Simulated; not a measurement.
One change: `C=C([SiH3])S` becomes `C=C([SiH3])SS`.

PBE0-D4/def2-TZVP geometries, multiplicity 1. Each molecule was computed in one conformer, which needn't be the lowest.

```csv
property,`C=C([SiH3])S`
HOMO energy (B3LYP/def2-TZVPP) / eV,-6.46
HOMO–LUMO gap (PBE/def2-TZVPP) / eV,4.13
LUMO energy (ωB97M-V/def2-TZVPP) / eV,1.53
HOMO–LUMO gap (PBE0/def2-TZVPP) / eV,6.14
LUMO energy (PBE0/def2-TZVPP) / eV,-0.55
LUMO energy (PBE/def2-TZVPP) / eV,-1.49
```

(1) What does the change do to each property? (Estimate.)

Results:

(1) The program gave:
| property | `C=C([SiH3])SS` | shift |
| --- | --- | --- |
| HOMO energy (B3LYP/def2-TZVPP) / eV | -6.56 | -0.10 |
| HOMO–LUMO gap (PBE/def2-TZVPP) / eV | 3.79 | -0.34 |
| LUMO energy (ωB97M-V/def2-TZVPP) / eV | 1.15 | -0.38 |
| HOMO–LUMO gap (PBE0/def2-TZVPP) / eV | 5.87 | -0.27 |
| LUMO energy (PBE0/def2-TZVPP) / eV | -0.92 | -0.37 |
| LUMO energy (PBE/def2-TZVPP) / eV | -1.92 | -0.43 |

With PBE0 the HOMO falls by 0.10 eV and the LUMO falls by 0.37 eV, so the gap narrows by about 0.27 eV. PBE moves the HOMO by -0.09 eV and ωB97M-V by -0.07 eV.

B3LYP here is the variant with VWN-RPA as its local correlation; programs differ in this.

Positive LUMOs are unbound, so they and the gaps depend on the basis.

Wall times of runs on species here (10 to 11 atoms): PBE0-D4/def2-TZVPP single point (2 runs), 4.2 to 4.4 s each on 2 to 4 threads; PBE0-D4/def2-TZVP vibrational analysis, 2.9 min on 2 threads. They ran on Arm Neoverse V1 or Arm Neoverse V2. The hosts were shared, so the times are rough. The program was a development build.
